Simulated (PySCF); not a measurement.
## Quadrupole couplings in SMILES [O+]#[C-]->[Ru+2]1234(<-[C-]#[O+])(<-[C-]#[S+])<-[cH]5[cH]->1[cH]->2[cH-]->3[cH]->45, [C8H5O2RuS]+

Bonds: Ru1-C2, Ru1-C3, Ru1-C4, Ru1-C5, Ru1-C6, Ru1-C12, Ru1-C14, Ru1-C16, C2-C3, C2-C6, C3-C4, C4-C5, C5-C6, C12-O13, C14-O15, C16-S17. C2 carries H7; C3 carries H8; C4 carries H9; C5 carries H10; C6 carries H11.

Total charge +1.

Calculated values (PySCF 2.14.0): field gradients with picture change, PBE0/pcSseg-1 (x2c-TZVPall-2c with s functions decontracted on Ru, pcSseg-1 with s functions decontracted on S), 2c X2C, spin–orbit coupling included (SNSO), no solvent, Gaussian nuclear model, structure from PBE0-D3(BJ)/def2-SVP.

Quadrupole moments (barn): 33S -0.0678, 17O -0.02558.

(1) Give Vzz, the asymmetry η and eQq/h.

(2) What do the heavy atoms' gradients become without picture change?

Answers

(1) 
```csv
nucleus,atoms,Vzz (au),η,eQq/h (MHz)
33S,S17,-0.194,0.29,3.09
17O,O13/O15,-0.328,0.49,1.97
```

(2) 
```tsv
atoms	with picture change	without
Ru1	1.321	1.311
```

Vzz in au. Without picture change the untransformed operator acts on decoupled orbitals, whose amplitude near the nucleus is too large, though p and d parts of opposite sign can make the total fall.

Time and hardware: the PySCF run behind this (17 atoms in its input) needed 18 min (wall time) on one thread of Arm Neoverse V1, with a peak memory of 2.4 GiB. The host was shared, so the time is rough.
